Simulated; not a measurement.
Reactions of `[NH2][AlH][SiH2]S`.

Computed with an electronic-structure code on PBE0-D4/def2-TZVP structures; ΔE is electronic, products minus reactants. CBS: MP2 limit from def2 TZ/QZ plus the TZ coupled-cluster correction, frozen cores. This one scheme is used for every species. DFT in def2-TZVPP. One conformer a species, not always the lowest.

```json
{"reaction": "`[NH2][AlH][SiH2]S` + `NN([SiH3])[SiH3]` → `N[SiH2]S` + `[NH2][AlH][N]([SiH3])[SiH3]`", "B2PLYP (kcal/mol)": "-79.6"}
{"reaction": "`[NH2][AlH][SiH2]S` + NH₃ → `N[SiH2]S` + `[NH2][AlH2]`", "B2PLYP (kcal/mol)": "-12.4"}
{"reaction": "`[NH2][AlH][SiH2]S` + H₂O → `O[SiH2]S` + `[NH2][AlH2]`", "B2PLYP (kcal/mol)": "-24.4"}
{"reaction": "`[NH2][AlH][SiH2]S` + `BC` → `BC[SiH2]S` + `[NH2][AlH2]`", "B2PLYP (kcal/mol)": "-2.7"}
```

(1) Give the CCSD(T)/CBS values in the same order. (Estimate.)

Largest T1 diagnostic: 0.013, for `[NH2][AlH][SiH2]S`.

Answers

(1) The calculation gave: -80.9, -11.1, -21.9, -2.8 kcal/mol.

Wall-clock times of runs on species here: PBE0-D4/def2-TZVP vibrational analysis (9 runs), 0.8 s to 3.4 min each. They ran on 2 to 4 threads of various AMD EPYC, Arm Neoverse and Intel Xeon processors (where recorded). Some shared hosts; development build.
